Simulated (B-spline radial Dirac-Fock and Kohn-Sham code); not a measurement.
Calculated with a radial finite-basis atomic code, using the independent-particle Dirac-Slater model, thresholds from Dirac-Fock. Kinetic energies are from the vacuum level. Open shells are spread statistically over j, without multiplet splitting. Without correlation, outer binding energies are uncertain by a few eV, most for open f shells.

Q: A free atom or ion in its tabulated ground configuration is ionised with 6000 eV photons and gives these photoelectron lines. Identify it and assign the lines.

| kinetic energy (eV) | relative cross section |
| --- | --- |
| 319.1 | 100.0 |
| 3267.9 | 3.3 |
| 3502.3 | 3.9 |
| 4097.2 | 12.5 |
| 4459.3 | 14.1 |
| 4559.3 | 18.7 |
| 5036.3 | 7.8 |
| 5064.5 | 9.4 |
| 5238.7 | 1.1 |
| 5341.8 | 1.3 |
| 5503.9 | 3.5 |
| 5655.3 | 3.3 |
| 5679.1 | 4.3 |
| 5832.4 | 0.29 |
| 5857.0 | 1.3 |
| 5861.4 | 1.6 |
| 5867.0 | 0.71 |
| 5909.2 | 0.051 |
| 5912.1 | 0.067 |

A: Hs⁷⁺, [Rn] 5f14 6d1. Binding energies are hν less the kinetic energy: 3d5/2 5680.9 eV, 4s 2732.1 eV, 4p1/2 2497.7 eV, 4p3/2 1902.8 eV, 4d3/2 1540.7 eV, 4d5/2 1440.7 eV, 4f5/2 963.7 eV, 4f7/2 935.5 eV, 5s 761.3 eV, 5p1/2 658.2 eV, 5p3/2 496.1 eV, 5d3/2 344.7 eV, 5d5/2 320.9 eV, 6p1/2 167.6 eV, 5f5/2 143.0 eV, 5f7/2 138.6 eV, 6p3/2 133.0 eV, 6d3/2 90.81 eV, 6d5/2 87.95 eV.

Q: A free atom or ion in its tabulated ground configuration is ionised with Al Kα (taken as 1486.9 eV) photons and gives these photoelectron lines. Identify it and assign the lines.

```
kinetic energy (eV)  relative cross section
              912.8                    63.9
             1014.6                    51.5
             1020.2                   100.0
             1411.8                     9.1
             1441.3                     5.3
             1441.9                    10.2
             1481.1                    0.76
```

A: Ti, [Ar] 3d2 4s2. Binding energies are hν less the kinetic energy: 2s 574.1 eV, 2p1/2 472.3 eV, 2p3/2 466.7 eV, 3s 75.07 eV, 3p1/2 45.59 eV, 3p3/2 44.95 eV, 4s 5.84 eV.

Q: A free atom or ion in its tabulated ground configuration is ionised with 4000 eV photons and gives these photoelectron lines. Identify it and assign the lines.

```
kinetic energy (eV)  relative cross section
             2499.6                    42.9
             2664.5                    53.3
             2752.9                   100.0
             3038.1                    56.4
             3056.5                    78.9
             3642.7                    10.8
             3706.1                    11.5
             3725.3                    21.3
             3831.8                     9.9
             3835.1                    13.8
             3911.2                     2.2
             3932.1                     2.1
             3935.4                     3.8
```

A: Ce⁴⁺, [Kr] 4d10 5s2 5p6. Binding energies are hν less the kinetic energy: 3s 1500.4 eV, 3p1/2 1335.5 eV, 3p3/2 1247.1 eV, 3d3/2 961.9 eV, 3d5/2 943.5 eV, 4s 357.3 eV, 4p1/2 293.9 eV, 4p3/2 274.7 eV, 4d3/2 168.2 eV, 4d5/2 164.9 eV, 5s 88.83 eV, 5p1/2 67.88 eV, 5p3/2 64.57 eV.

Q: A free atom or ion in its tabulated ground configuration is ionised with 2220 eV photons and gives these photoelectron lines. Identify it and assign the lines.

```
kinetic energy (eV)  relative cross section
              333.9                    27.4
              696.0                    39.7
              795.9                    61.0
             1273.0                    79.5
             1301.1                   100.0
             1475.2                     2.3
             1578.2                     1.7
             1740.4                     9.0
             1891.7                    10.2
             1915.5                    14.9
             2029.9                    0.59
             2067.7                    0.42
             2093.2                    10.8
             2097.6                    13.4
             2101.5                     1.8
             2143.3                    0.30
             2145.9                    0.43
```

A: Hs⁶⁺, [Rn] 5f14 6d2. Binding energies are hν less the kinetic energy: 4p3/2 1886.1 eV, 4d3/2 1524.0 eV, 4d5/2 1424.1 eV, 4f5/2 947.0 eV, 4f7/2 918.9 eV, 5s 744.8 eV, 5p1/2 641.8 eV, 5p3/2 479.6 eV, 5d3/2 328.3 eV, 5d5/2 304.5 eV, 6s 190.1 eV, 6p1/2 152.3 eV, 5f5/2 126.8 eV, 5f7/2 122.4 eV, 6p3/2 118.5 eV, 6d3/2 76.72 eV, 6d5/2 74.07 eV.

Q: A free atom or ion in its tabulated ground configuration is ionised with 4570 eV photons and gives these photoelectron lines. Identify it and assign the lines.

```tsv
kinetic energy (eV)	relative cross section
269.6	73.2
484.5	100.0
2805.2	3.6
2987.9	4.6
3283.4	11.7
3572.6	12.8
3626.1	17.4
4008.7	6.5
4022.7	8.0
4108.3	1.1
4183.7	1.3
4256.6	3.0
4370.5	2.6
4381.7	3.5
4475.6	0.26
4490.2	0.58
```

A: Cm⁵⁺, [Rn] 5f5. Binding energies are hν less the kinetic energy: 3d3/2 4300.4 eV, 3d5/2 4085.5 eV, 4s 1764.8 eV, 4p1/2 1582.1 eV, 4p3/2 1286.6 eV, 4d3/2 997.4 eV, 4d5/2 943.9 eV, 4f5/2 561.3 eV, 4f7/2 547.3 eV, 5s 461.7 eV, 5p1/2 386.3 eV, 5p3/2 313.4 eV, 5d3/2 199.5 eV, 5d5/2 188.3 eV, 6p1/2 94.40 eV, 6p3/2 79.75 eV.
